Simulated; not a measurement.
Trend from Mn3+ to Bh3+: ionisation energy by Delta-SCF between NIST ground configurations, and size. Calculated with a radial shooting solver on a logarithmic mesh with Libxc functionals: non-relativistic Kohn-Sham, PBE, spin-polarised, spherical densities, point nucleus; open shells are filled with parallel spins first (spin-orbit coupling, left out, can overturn this in heavy ions).

species  configuration  IE (eV)  NIST (eV)       kind  -e(HOMO) (eV)  outermost  <r> outermost (bohr)
Mn3+          [Ar] 3d4   52.644       51.2  semi-emp.    43.090 (3d)         3d                  1.03
Tc3+          [Kr] 4d4   43.770         41     theory    36.888 (4d)         4d                  1.50
Re3+     [Xe] 4f14 5d4   41.548         39     theory    35.200 (5d)         5d                  1.64
Bh3+     [Rn] 5f14 6d4   39.110       37.3  semi-emp.    33.404 (6d)         6d                  1.85

Reference values: NIST Atomic Spectra Database (exp. = measured, semi-emp. = semi-empirical, theory = theoretical value adopted there). Relativity is left out here, which matters for elements this heavy. Open shells are spherical and high-spin; term and fine-structure splittings are not resolved.

Cost: 8 timed runs behind this took 0.1 to 0.27 s of wall time each (median 0.18 s), on one thread (processor not recorded).
